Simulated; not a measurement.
C+, 5 electrons, occupied as [He] 2s2 2p1. Calculated with a radial shooting solver on a logarithmic mesh with Libxc functionals: scalar-relativistic Kohn-Sham, PBEsol, spin-unpolarised, spherical densities, finite nucleus; Fermi nuclear charge, rms radius 2.4702 fm.

Normalised radial functions P(r) = r R(r), r in bohr:

```
   r/bohr * 1s, o 2s, + 2p (the largest magnitude, 1.72, reaches the edge; | marks zero, & curves that meet)
  0.01031                             +o  *
  0.01269                             +o   *
   0.0155                             +o    *
  0.01908                             + o    *
  0.02349                             + o      *
  0.02892                             +  o       *
  0.03533                             +  o        *
  0.04349                             +  o           *
  0.05355                             +   o            *
  0.06593                             +    o             *
  0.08118                             |+   o                *
  0.09915                             |+    o                 *
   0.1221                             |+    o                   *
   0.1503                             | +   o                    *
   0.1851                             | +  o                     *
    0.226                             |  + o                    *
   0.2783                             |  o+                   *
   0.3426                             |o   +               *
   0.4218                           o |      +        *
   0.5194                        o    |       +   *
   0.6344                     o       |       * +
    0.781                  o          |    *     +
   0.9616                o            | *         +
    1.184                o            |*          +
    1.446                o            *           +
     1.78                  o          *         +
    2.192                     o       *       +
    2.699                        o    *    +
    3.323                          o  *  +
    4.059                            o* +
    4.997                             &+
```

1s: eigenvalue -287.02 eV, 0 radial nodes, <r> = 0.271 bohr, 90 % of the charge inside 0.487 bohr. 2s: eigenvalue -25.620 eV, 1 radial node at r = 0.376 bohr, <r> = 1.47 bohr, 90 % of the charge inside 2.30 bohr. 2p: eigenvalue -16.907 eV, 0 radial nodes, <r> = 1.51 bohr, 90 % of the charge inside 2.52 bohr.

Run time: the calculation behind this needed 0.06 s of wall time on one thread (processor not recorded).
